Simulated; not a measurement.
trans-MoCpCl(CO)2(PEt3) (C₁₃H₂₀ClMoO₂P). Total charge 0; singlet. Geometry PBE-D4/def2-SVP; atoms count from 1.

```xyz
38

C    -1.250    0.888    3.615
C    -1.004    1.953    2.703
C     0.258    1.696    2.072
C     0.799    0.477    2.628
C    -0.148   -0.027    3.581
C    -0.881   -1.988    1.089
C    -0.157   -1.345   -1.897
C    -1.610   -1.377   -2.369
C     0.154    1.557   -1.618
C     0.828    1.595   -2.990
C     2.083   -0.256   -0.441
C     2.503   -1.598    0.160
C    -2.394    0.609    0.114
Cl   -3.289   -1.006    2.216
Mo   -1.092   -0.065    1.432
O    -0.717   -3.140    0.956
O    -3.169    1.110   -0.608
P     0.242   -0.033   -0.642
H    -2.167    0.752    4.199
H    -1.669    2.803    2.508
H     0.763    2.366    1.364
H     1.787    0.050    2.422
H    -0.046   -0.936    4.185
H     0.545   -1.199   -2.745
H     0.110   -2.311   -1.423
H    -1.926   -0.418   -2.826
H    -1.746   -2.172   -3.129
H    -2.296   -1.590   -1.527
H     0.577    2.332   -0.944
H    -0.924    1.799   -1.706
H     1.910    1.357   -2.943
H     0.356    0.888   -3.702
H     0.739    2.608   -3.433
H     2.548   -0.112   -1.440
H     2.429    0.590    0.189
H     2.248   -2.447   -0.505
H     3.600   -1.625    0.323
H     2.007   -1.786    1.133
```

In the def2 sets Mo takes a core potential; there is no spin–orbit coupling. Single mean-field runs in def2-TZVP are fitted with def2-universal-jkfit. Another isomer (singlet) lies 0.18 eV lower at PBE0-D4/def2-TZVP; other spin states weren't run for this one.

Q: Estimate the Mulliken populations of the heavy atoms from the PBE0/def2-TZVP orbitals of the program.

A: 
```csv
atom,charge (e),d electrons
C1,-0.08,–
C2,-0.16,–
C3,-0.16,–
C4,-0.17,–
C5,-0.14,–
C6,0.17,–
C7,-0.29,–
C8,-0.40,–
C9,-0.23,–
C10,-0.41,–
C11,-0.24,–
C12,-0.42,–
C13,0.18,–
Cl14,-0.39,–
Mo15,0.01,4.67
O16,-0.17,–
O17,-0.16,–
P18,0.14,–
```
Mulliken values depend strongly on the basis.

Q: And the Mayer bond orders between heavy atoms (over 0.3)?

A: C1–Mo15 0.35 (2.39 Å); C2–Mo15 0.35 (2.39 Å); C3–Mo15 0.43 (2.31 Å); C4–Mo15 0.43 (2.30 Å); C5–Mo15 0.37 (2.35 Å); C6–Mo15 1.18 (1.96 Å); C13–Mo15 1.15 (1.97 Å); Cl14–Mo15 1.07 (2.52 Å); Mo15–P18 0.89 (2.47 Å); C1–C2 1.34 (1.42 Å); C1–C5 1.29 (1.43 Å); C2–C3 1.23 (1.43 Å); C3–C4 1.14 (1.45 Å); C4–C5 1.23 (1.43 Å); C6–O16 2.14 (1.17 Å); C7–C8 1.00 (1.53 Å); C7–P18 0.97 (1.86 Å); C9–C10 0.97 (1.53 Å); C9–P18 0.95 (1.87 Å); C11–C12 0.98 (1.53 Å); C11–P18 0.96 (1.87 Å); C13–O17 2.16 (1.17 Å).
